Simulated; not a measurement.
# What each rung costs, and what it gives

Saddle point of CH$_{10}$OSi$_{2}$, singlet (CH₆OSi ([CH3][SiH2][OH]) + SiH₄ → CH₈Si₂ ([CH3][SiH2][SiH3]) + H₂O; bonds formed: Si1–Si7, O2–H6; bonds broken: Si1–O2, H6–Si7), PBE0-D4/def2-TZVP structure:

Si1  (-0.770, -0.329, 0.663)
O2  (-0.331, -1.858, -0.298)
H3  (-1.956, 0.464, 0.254)
H4  (-1.343, -1.243, 1.714)
C5  (0.621, 0.539, 1.559)
H6  (0.165, -1.298, -1.022)
Si7  (0.128, 0.718, -1.768)
H8  (0.122, -2.602, 0.133)
H9  (0.317, 0.744, 2.589)
H10  (1.499, -0.113, 1.599)
H11  (0.915, 1.469, 1.073)
H12  (1.484, 0.725, -2.419)
H13  (-0.851, 0.694, -2.903)
H14  (-0.001, 2.088, -1.174)
(Å)

Barriers are electronic and count from the start structure reached by relaxing down the imaginary mode.

Basis: as named in each row; cores frozen in the correlated methods. B3LYP uses VWN-RPA correlation. Extrapolation: Hartree–Fock as exp(−7.88 √X), correlation as X^−2.97.

Times are rough, for one single point on 8 threads of a shared host (Intel Xeon Platinum 8259CL).

The estimate by CCSD(T) at an estimated basis limit (MP2 extrapolated from triple and quadruple zeta, plus CCSD(T) − MP2 in triple zeta) is 267.4 kJ/mol.

```tsv
method	basis	time (s)	barrier (kJ/mol)	method less estimate
HF	STO-3G	under 1	386.0	118.7
PBE-D4	STO-3G	under 1	207.2	-60.2
SPW92	def2-SVP	under 1	164.8	-102.5
PBE-D4	def2-SVP	under 1	199.7	-67.7
B3LYP-D4	6-31G	under 1	195.3	-72.0
PBE0-D4	def2-SVP	under 1	222.7	-44.6
SPW92	def2-TZVPP	1	181.1	-86.2
PBE-D4	def2-TZVPP	1	211.9	-55.5
BLYP-D4	def2-TZVPP	1	243.1	-24.2
B3LYP-D4	def2-TZVPP	2	259.2	-8.2
PBE0-D4	def2-TZVPP	2	234.0	-33.4
BHLYP-D4	def2-TZVPP	2	285.0	17.7
wB97M-V	def2-SVP	2	242.5	-24.9
CCSD(T)	def2-SVP	2	273.0	5.7
r2SCAN-D4	def2-TZVPP	2	242.3	-25.0
CAM-B3LYP-D4	def2-TZVPP	3	271.3	3.9
r2SCAN0-D4	def2-TZVPP	3	253.8	-13.6
RPA on PBE	def2-TZVPP	3	272.7	5.3
B2PLYP	def2-TZVPP	4	272.5	5.2
PBE-QIDH	def2-TZVPP	4	258.6	-8.8
wB97X-V	def2-TZVPP	5	267.4	0.0
B97M-V	def2-TZVPP	5	252.6	-14.7
wB97M-V	def2-TZVPP	6	257.9	-9.5
MP2	def2-QZVPP	16	270.3	2.9
CCSD(T)	def2-TZVPP	63	268.8	1.4
```

All methods are single points on the PBE0-D4 structures.

The T1 diagnostic stays at or below 0.013.

Labels in which every atom is bracketed show which atoms are joined, not bond orders.
